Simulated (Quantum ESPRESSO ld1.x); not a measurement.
U4.5+, 87.5 electrons, occupied as [Xe] 4f14 5d10 5f(up 1.5, down 1.5) 6p6 6s(up 0.5, down 0) (fractional occupations, a model configuration). Calculated with ld1.x of Quantum ESPRESSO 7.5: scalar-relativistic Kohn-Sham, LDA (Slater exchange, VWN5 correlation), spin-polarised, spherical densities, point nucleus.

X-ray form factor f0, the Fourier transform of the density (f0(0) = 87.5):

sin(theta)/lambda (1/angstrom)  f0 (electrons)
0.05                                    86.677
0.1                                     84.361
0.15                                    80.944
0.2                                     76.919
0.25                                    72.728
0.3                                     68.675
0.4                                     61.474
0.5                                     55.441
0.6                                     50.253
0.8                                     41.773
1                                       35.359
1.25                                    29.205
1.5                                     24.293
2                                       17.603

The run behind this took 0.98 s of wall time on one thread (processor not recorded).
